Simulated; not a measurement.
Gas-phase electronic energies from the program, PBE0-D4/def2-TZVP geometries. CBS: MP2 limit from def2 TZ/QZ plus the TZ coupled-cluster correction, frozen cores. DFT in def2-TZVPP. B3LYP here is the variant with VWN-RPA as its local correlation; programs differ in this. One conformer a species, not always the lowest.

Reaction (redistribution): `C[Si@H](O)[Si@H](O)F` + `[SiH3]C[SiH2]Cl` → `C[SiH](O)[SiH2]O` + `FC([SiH3])[SiH2]Cl`

Task: Is it downhill or uphill in electronic energy at CCSD(T)/CBS, and by how much? (An estimate is asked.)

Result: the program gave: Uphill: ΔE = +3.03 eV.

Task: What do these levels give: PBE-D4, ωB97X-V, r2SCAN, B3LYP, MP2/def2-TZVPP, CCSD/def2-TZVPP, CCSD(T)/def2-TZVPP, HF/def2-QZVPP, MP2/def2-QZVPP, HF/CBS(def2), MP2/CBS(def2), CCSD/CBS(def2)? (Best estimate.)

Result: The calculation gave: PBE-D4 2.79, ωB97X-V 2.90, r2SCAN 2.96, B3LYP 2.89, MP2/def2-TZVPP 3.14, CCSD/def2-TZVPP 3.01, CCSD(T)/def2-TZVPP 3.00, HF/def2-QZVPP 3.07, MP2/def2-QZVPP 3.17, HF/CBS(def2) 3.07, MP2/CBS(def2) 3.18, CCSD/CBS(def2) 3.05 eV.

Largest T1 diagnostic among the species: 0.012.

From PBE to PBE0 (25 % exact exchange), in def2-TZVPP and without D4, ΔE moves by +0.11 eV.

Wall-clock times of runs on species here: CCSD(T)/def2-TZVPP single point (4 runs), 11 s to 4.4 min each. They ran on 2 to 4 threads of Arm Neoverse V1 or Arm Neoverse V2 (where recorded), plus one NVIDIA H100 GPU for one of the runs. Some shared hosts and GPUs; development build.
